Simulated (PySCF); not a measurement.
Species: In(OCMe2)Et3, C₉H₂₁InO.
Geometry (PBE0-D3(BJ)/def2-SVP, Å), atoms numbered from 1 in this order:
```xyz
32
C9H21InO angstrom
In    -0.2697    0.1392   -1.0631
O     -0.1513    0.1321    1.3652
C      0.3685   -0.6810    2.1112
C      0.2608   -0.5209    3.5961
C      1.1049   -1.8757    1.5831
H     -0.1250   -1.4476    4.0497
H      1.2656   -0.3573    4.0184
H     -0.3895    0.3262    3.8442
H      1.6516   -1.6114    0.6674
H      0.3551   -2.6362    1.3071
H      1.7831   -2.3143    2.3266
C      1.9084    0.2853   -1.3747
C      2.3023    1.2168   -2.5172
H      2.3275   -0.7224   -1.5413
H      2.3451    0.6479   -0.4270
H      3.3970    1.3053   -2.6395
H      1.9050    0.8720   -3.4865
H      1.9146    2.2373   -2.3638
C     -1.4272    1.9966   -1.1266
C     -0.7856    3.1287   -0.3325
H     -2.4404    1.7810   -0.7479
H     -1.5566    2.2879   -2.1834
H     -1.3826    4.0585   -0.3578
H     -0.6572    2.8572    0.7281
H      0.2163    3.3836   -0.7164
C     -1.2628   -1.8192   -1.2160
C     -2.4283   -2.0130   -0.2527
H     -0.5107   -2.6171   -1.0920
H     -1.6177   -1.9105   -2.2575
H     -2.9177   -2.9980   -0.3619
H     -2.1179   -1.9295    0.8032
H     -3.2097   -1.2498   -0.4010
```

Theory: PBE0-D3(BJ)/def2-SVP geometry optimisation, gas phase, def2 core potentials past Kr (PySCF).

(1) Which atoms are bound to In1, and at what distances?

(2) List the angles at In1.

(3) Describe the arrangement about In1 in numbers.

(4) What are the other bond lengths?

(5) Give some angles away from the centre.

(6) What are the rotational constants (commonest isotopes, rigid rotor)?

## Answers

(1) 4 atoms: C19 2.189 Å, C26 2.201 Å, C12 2.205 Å, O2 2.431 Å. The nearest atom not counted as bound is H29, at 2.73 Å.

(2) 
```csv
angle,degrees,distance of the outer atoms (Å)
C19–In1–C26,120.9,3.82
C12–In1–C26,119.7,3.81
C12–In1–C19,117.5,3.76
O2–In1–C12,95.3,3.43
O2–In1–C26,95.1,3.42
O2–In1–C19,93.3,3.36
```

(3) Angles from 93.3° to 120.9°; τ4 = (360° − α − β)/141° = 0.85 with α and β the two widest (0 for a square, 1 for a tetrahedron). The In–C distances aren't all alike: 2.189 to 2.205 Å.

(4) O2–C3 1.220 Å; C3–C4, C3–C5 1.498 Å; C12–C13, C19–C20, C26–C27 1.525 Å. (A selection.)

(5) In1–O2–C3 129.3°, O2–C3–C4 120.3°, O2–C3–C5 121.7°, C4–C3–C5 118.0°, In1–C12–C13 113.7°.

(6) A = 777.8, B = 514.8, C = 481.7 MHz: an asymmetric top.

Point group: C1 (no symmetry element, even within 0.4 Å). Charge 0, singlet. No PBE0-D3(BJ)/def2-SVP frequencies stand behind this structure, so it isn't proved a minimum.

Time: 11 min wall, 25 min CPU; peak memory 2.2 GiB. Hardware: 2 threads of an Intel Xeon Platinum 8259CL at 2.50 GHz, shared host. This is the geometry optimisation.

One conformer stands for the species.
